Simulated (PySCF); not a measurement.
These 3 structures share the formula C7H15BO. Computed with PBE0-D3(BJ)/def2-SVP geometry optimisation, gas phase in PySCF. One conformer each; no zero-point energy, no entropy. No frequencies were run at this level. Point groups hold within 0.08 Å.

Question: Rank from lowest to highest electronic energy at this level (kJ/mol).
A. `[BH2:1][O:2][C@@H:3]([CH3:4])[CH2:5][CH:6]1[CH2:7][CH2:8][CH2:9]1` with H–B1–O2–C3 1° and -179°, B1–O2–C3–C4 115°, O2–C3–C5–C6 176°, C3–C5–C6–C7 -168°, C5–C6–C7–C8 142°, C6–C7–C8–C9 -20°, C7–C8–C9–C6 19°, C5–C6–C9–C8 -142°
B. `[CH3:1][CH:2]([CH3:3])[O:4][C@H:5]1[BH:6][CH2:7][CH2:8][CH2:9]1` with C1–C2–O4–C5 157°, C2–O4–C5–B6 161°, O4–C5–B6–C7 148°, C5–B6–C7–C8 8°, B6–C7–C8–C9 -29°, C7–C8–C9–C5 40°
C. `[CH3:1][O:2][CH2:3][C@H:4]1[CH2:5][BH:6][CH2:7][CH2:8][CH2:9]1` with C1–O2–C3–C4 -75°, O2–C3–C4–C5 179°, C3–C4–C5–B6 164°, C4–C5–B6–C7 -19°, C5–B6–C7–C8 19°, B6–C7–C8–C9 -38°

Answer: A (0.0), C (53.2), B (63.4).

As drawn, the lowest has a four-membered ring and a B–O bond, which the highest lacks. Neighbours about 10 kJ/mol apart or less (COC[C@H]1CBCCC1 and CC(C)O[C@H]1BCCC1) can change places with a better method, another conformer or zero-point energy.

| SMILES | E (Eh) | E rel (kJ/mol) | dipole (D) | point group | A, B, C (MHz) |
| --- | --- | --- | --- | --- | --- |
| BO[C@@H](C)CC1CCC1 | -375.15153 | 0.0 | 2.04 | C1 | 3492, 768.0, 738.8 |
| COC[C@H]1CBCCC1 | -375.13127 | 53.2 | 0.85 | C1 | 3285, 917.9, 795.4 |
| CC(C)O[C@H]1BCCC1 | -375.12738 | 63.4 | 1.43 | C1 | 3642, 822.5, 795.6 |

Run times: 3 timed runs behind this (PBE0-D3(BJ)/def2-SVP geometry optimisation; inputs of 24 atoms) needed 4 to 8.9 min of wall time each, on one thread of Arm Neoverse N1 or Arm Neoverse V1 (where recorded). Some hosts were shared with other jobs, which can slow a run.
